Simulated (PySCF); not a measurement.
Some computed properties have been withheld. Give your best values.

Compound: 4-methoxyphenol, C7H8O2.
Numbering: `[CH3:1][O:2][c:3]1[cH:4][cH:5][c:6]([OH:7])[cH:8][cH:9]1` (hydrogens: H10, H11, H12 on C1; H13 on C4; H14 on C5; H15 on O7; H16 on C8; H17 on C9)

Conformer (atom-mapped SMILES and torsion angles): `[CH3:1][O:2][c:3]1[cH:4][cH:5][c:6]([OH:7])[cH:8][cH:9]1`: C1–O2–C3–C4 -179°, H–O7–C6–C5 180°.

```tsv
property	level	value
point group	PBE0-D3(BJ)/def2-SVP	?
rotational constants A, B, C	PBE0-D3(BJ)/def2-SVP	4.911, 0.994, 0.831 GHz
dipole moment	wB97X-D/def2-SVPD	?
HOMO energy	wB97X-D/def2-SVPD	?
LUMO energy	wB97X-D/def2-SVPD	?
lowest singlet excitation	TDDFT wB97X-D/def2-SVPD	?
strongest line among the 6 lowest singlet transitions	TDDFT wB97X-D/def2-SVPD	?
static isotropic polarisability	wB97X-D/def2-SVPD	?
electronic spatial extent ⟨r²⟩ about the centre of nuclear charge	wB97X-D/def2-SVPD	1342 bohr²
```

The electronic properties come from PySCF, for the isolated species, density fitting. One conformer (not necessarily the lowest) at the PBE0-D3(BJ)/def2-SVP geometry, without solvent, vibrations or thermal averaging.

Q: Give the lowest singlet excitation.

A: 4.76 eV (260 nm, f = 0.060).

Q: The LUMO energy?

A: 1.37 eV.

Q: Give the strongest line among the 6 lowest singlet transitions.

A: S6 at 6.89 eV (180 nm, f = 0.695).

Q: What is the HOMO energy?

A: -7.67 eV.

Q: What is the dipole moment?

A: 2.46 D.

Q: Give the point group.

A: Cs.

Q: The static isotropic polarisability?

A: 91.2 au.

The rotational constants make it an asymmetric top with κ = (2B − A − C)/(A − C) = -0.92, nearer the prolate limit (−1). The dipole matches unit charges of opposite sign 0.51 Å apart (1 e·Å = 4.8032 D). The polarisability is 13.52 Å³ as a volume (1 au = 0.148185 Å³), or 1.38 au for each of the 66 electrons. The principal polarisabilities are 57.2, 94.8 and 121.7 au; their mean is the isotropic value.

For the TDDFT job (wB97X-D/def2-SVPD), cost: about 2.5 min of CPU time on one thread; the machine was shared, so the figure is rough.
